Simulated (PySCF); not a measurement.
Constitutional and geometric isomers with formula CH4B2O. Gas-phase values, no solvent. One relaxed conformer stands for each flexible species; it need not be the lowest. Strings in code marks are SMILES.

Method: PBE-D3(BJ)/def2-TZVP // B3LYP-D3(BJ)/def2-TZVP run with PySCF. 

```json
[
 {"species": "`CBB=O`", "HOMO–LUMO gap (eV)": "4.45", "S1 oscillator strength": "0.000"},
 {"species": "`B(BO)=C`", "HOMO–LUMO gap (eV)": "3.33", "S1 oscillator strength": "0.000"},
 {"species": "`OCB=B`", "HOMO–LUMO gap (eV)": "-0.03", "S1 oscillator strength": "0.000"},
 {"species": "`O1CBB1`", "HOMO–LUMO gap (eV)": "2.65", "S1 oscillator strength": "0.002"}
]
```
